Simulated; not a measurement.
Gas-phase electronic energies from the program, PBE0-D4/def2-TZVP geometries. CCSD(T)/CBS is the MP2 limit (def2-TZVPP, def2-QZVPP) plus CCSD(T) − MP2 in def2-TZVPP, frozen cores. This one scheme is used for every species. DFT in def2-TZVPP. B3LYP here is the variant with VWN-RPA as its local correlation; programs differ in this. For Se outer-core shells are correlated without core-valence functions, which leaves a few kJ/mol of doubt a bond. Scalar relativity is left out up to krypton. One conformer a species, not always the lowest.

Reaction (substitution at a C–C bond): `N#CC[SeH]` + CH₃SH → `CSC[SeH]` + `C#N`

```json
{"level": "B3LYP-D4", "ΔE (kJ/mol)": "20.4"}
{"level": "SCS-MP2/def2-TZVPP", "ΔE (kJ/mol)": "18.3"}
```

(1) What does CCSD(T)/CBS give? (An estimate is asked.)

Largest T1 diagnostic among the species: 0.014.

Results:

(1) The program gave: +12.7 kJ/mol. The listed levels differ from it by 7.7, 5.6 kJ/mol.

In def2-TZVPP, CCSD(T) changes the Hartree–Fock value by −16.1 kJ/mol (the triples alone add −3.5 kJ/mol) and MP2 changes it by −19.7 kJ/mol. The D4 term adds −8.0 kJ/mol with B3LYP and −4.3 kJ/mol with PBE0; it sums over pairs of atoms, weighted by their polarisabilities, and B3LYP, whose exchange is more repulsive, gets the larger term.

CCSD(T)/CBS has its own doubt, a few kJ/mol and more with outer-core shells, so smaller differences from it don't rank the levels.

Wall times of runs on species here (3 to 10 atoms): PBE0-D4/def2-TZVPP single point (4 runs), 0.3 to 3.3 s each; PBE0-D4/def2-TZVP vibrational analysis (3 runs), 3.6 to 93 s each; PBE0-D4/def2-TZVP relaxation (4 runs), 1.3 to 30 s each; CCSD(T)/def2-TZVPP single point (4 runs), 0.6 s to 2.6 min each. They ran on 2 to 4 threads of various Arm Neoverse and Intel Xeon processors (where recorded). Some hosts were shared with other jobs. The program was a development build.
